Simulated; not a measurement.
One change: `C[O][Ga]([SH])[O]C` becomes `C[O][Ga]([SH])[O][SiH3]`.

PBE0-D4/def2-TZVP geometries, multiplicity 1. Each molecule was computed in one conformer, which needn't be the lowest.

Scalar relativity is left out up to krypton.

```json
{"property": "HOMO energy (ωB97M-V/def2-TZVPP) / eV", "`C[O][Ga]([SH])[O]C`": "-9.96"}
{"property": "size of the dipole moment (ωB97M-V/def2-TZVPP) / D", "`C[O][Ga]([SH])[O]C`": "0.46"}
{"property": "HOMO–LUMO gap (ωB97M-V/def2-TZVPP) / eV", "`C[O][Ga]([SH])[O]C`": "11.12"}
{"property": "size of the dipole moment (B3LYP/def2-TZVPP) / D", "`C[O][Ga]([SH])[O]C`": "0.46"}
{"property": "HOMO–LUMO gap (B3LYP/def2-TZVPP) / eV", "`C[O][Ga]([SH])[O]C`": "6.45"}
{"property": "LUMO energy (ωB97M-V/def2-TZVPP) / eV", "`C[O][Ga]([SH])[O]C`": "1.16"}
```

(1) What does the change do to each property? (Best estimate.)

Answers

(1) The program gave:
```
                                          property  `C[O][Ga]([SH])[O][SiH3]`  shift
             HOMO energy (ωB97M-V/def2-TZVPP) / eV                     -10.10  -0.14
size of the dipole moment (ωB97M-V/def2-TZVPP) / D                       1.13   0.67
           HOMO–LUMO gap (ωB97M-V/def2-TZVPP) / eV                      10.87  -0.25
  size of the dipole moment (B3LYP/def2-TZVPP) / D                       1.15   0.69
             HOMO–LUMO gap (B3LYP/def2-TZVPP) / eV                       6.29  -0.16
             LUMO energy (ωB97M-V/def2-TZVPP) / eV                       0.78  -0.38
```

With PBE0 the HOMO falls by 0.15 eV and the LUMO falls by 0.35 eV, so the gap narrows by about 0.20 eV. PBE moves the HOMO by -0.23 eV and ωB97M-V by -0.14 eV. Dipoles are sizes alone; their direction can turn.

B3LYP here is the variant with VWN-RPA as its local correlation; programs differ in this.

Positive LUMOs are unbound, so they and the gaps depend on the basis.

Wall times of runs on species here (13 atoms): PBE0-D4/def2-TZVPP single point (2 runs), 2.7 to 3.8 s each; wB97M-V/def2-TZVPP single point (2 runs), 3.4 to 7 s each; PBE0-D4/def2-TZVP relaxation (2 runs), 92 s to 2.3 min each. They ran on one NVIDIA H100 GPU, with 2 threads of AMD EPYC 7R13. The hosts and some GPUs were shared, so the times are rough. The program was a development build.
